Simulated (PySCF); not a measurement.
# Rn²⁺ (radon, charge +2) across methods

[Xe] 4f14 5d10 6s2 6p4, high-spin 3P determinant. Calculation: PySCF 2.14, in aug-cc-pwCVTZ-PP with ECP60MDF; scalar relativity through the core potential.

```json
{"method": "PBE0", "E (hartree)": "-287.5496", "mean ε 6s β (eV)": "-41.081", "mean ε 6p α (eV)": "-27.113", "mean ε 6p β (eV)": "-25.465", "Σ⟨r²⟩ (bohr²)": "49.57", "⟨S²⟩": "2.003"}
{"method": "BLYP", "E (hartree)": "-287.5103", "mean ε 6s β (eV)": "-39.496", "mean ε 6p α (eV)": "-25.439", "mean ε 6p β (eV)": "-24.100", "Σ⟨r²⟩ (bohr²)": "49.75", "⟨S²⟩": "2.002"}
{"method": "TPSSh", "E (hartree)": "-287.4584", "mean ε 6s β (eV)": "-40.145", "mean ε 6p α (eV)": "-26.350", "mean ε 6p β (eV)": "-24.774", "Σ⟨r²⟩ (bohr²)": "49.60", "⟨S²⟩": "2.003"}
{"method": "UHF", "E (hartree)": "-286.45602", "mean ε 6s β (eV)": "-44.231", "mean ε 6p α (eV)": "-30.391", "mean ε 6p β (eV)": "-28.180", "Σ⟨r²⟩ (bohr²)": "49.97", "⟨S²⟩": "2.009"}
{"method": "BHandHLYP", "E (hartree)": "-287.4484", "mean ε 6s β (eV)": "-42.502", "mean ε 6p α (eV)": "-28.235", "mean ε 6p β (eV)": "-26.599", "Σ⟨r²⟩ (bohr²)": "49.73", "⟨S²⟩": "2.003"}
{"method": "r2SCAN", "E (hartree)": "-287.6633", "mean ε 6s β (eV)": "-39.737", "mean ε 6p α (eV)": "-26.207", "mean ε 6p β (eV)": "-24.478", "Σ⟨r²⟩ (bohr²)": "49.53", "⟨S²⟩": "2.005"}
{"method": "B97-3", "E (hartree)": "-287.5902", "mean ε 6s β (eV)": "-41.108", "mean ε 6p α (eV)": "-27.062", "mean ε 6p β (eV)": "-25.453", "Σ⟨r²⟩ (bohr²)": "49.51", "⟨S²⟩": "2.003"}
{"method": "PBE", "E (hartree)": "-287.5577", "mean ε 6s β (eV)": "-39.563", "mean ε 6p α (eV)": "-25.706", "mean ε 6p β (eV)": "-24.203", "Σ⟨r²⟩ (bohr²)": "49.61", "⟨S²⟩": "2.002"}
```

**Question.** Estimate the same row for LDA.

**Answer.** E (hartree) = -287.1901; mean ε 6s β (eV) = -40.054; mean ε 6p α (eV) = -25.823; mean ε 6p β (eV) = -24.420; Σ⟨r²⟩ (bohr²) = 49.64; ⟨S²⟩ = 2.001.

Energies and moments cover only the electrons outside the core potential. Spin-orbit coupling is strong in this species (close to jj coupling), so the high-spin LS determinant is a model state, not a physical level.
